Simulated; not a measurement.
The thorium ion Th+, configuration [Rn] 6d1.5 7s1.5 (fractional occupations, a model configuration). Calculated with a radial shooting solver on a logarithmic mesh with Libxc functionals: Dirac Kohn-Sham, BLYP, spin-unpolarised, spherical densities, point nucleus; open shells are shared between the two j in proportion to 2j + 1.

Unscreened Slater integrals over Kohn-Sham orbitals (cm^-1). Large and small components are both included.

\begin{tabular}{lr}
integral & value \\ \hline
F0(6d5/2,6d5/2) & 67041 \\
F2(6d5/2,6d5/2) & 35383 \\
F4(6d5/2,6d5/2) & 23512 \\
F0(6d5/2,6d3/2) & 68417 \\
F2(6d5/2,6d3/2) & 36071 \\
G2(6d5/2,6d3/2) & 36002 \\
G4(6d5/2,6d3/2) & 23938 \\
F0(6d5/2,7s1/2) & 57638 \\
G2(6d5/2,7s1/2) & 22387 \\
F0(6d5/2,6p3/2) & 78583 \\
F2(6d5/2,6p3/2) & 36865 \\
G1(6d5/2,6p3/2) & 39778 \\
G3(6d5/2,6p3/2) & 24930 \\
F0(6d3/2,6d3/2) & 69900 \\
F2(6d3/2,6d3/2) & 36919 \\
F0(6d3/2,7s1/2) & 58379 \\
G2(6d3/2,7s1/2) & 21076 \\
F0(6d3/2,6p3/2) & 81034 \\
F2(6d3/2,6p3/2) & 39072 \\
G1(6d3/2,6p3/2) & 43935 \\
G3(6d3/2,6p3/2) & 27460 \\
F0(7s1/2,7s1/2) & 52423 \\
F0(7s1/2,6p3/2) & 63351 \\
G1(7s1/2,6p3/2) & 7559.8 \\
F0(6p3/2,6p3/2) & 102080 \\
F2(6p3/2,6p3/2) & 55813 \\
\end{tabular}

The calculation behind this took 0.2 s of wall time on one thread (processor not recorded).
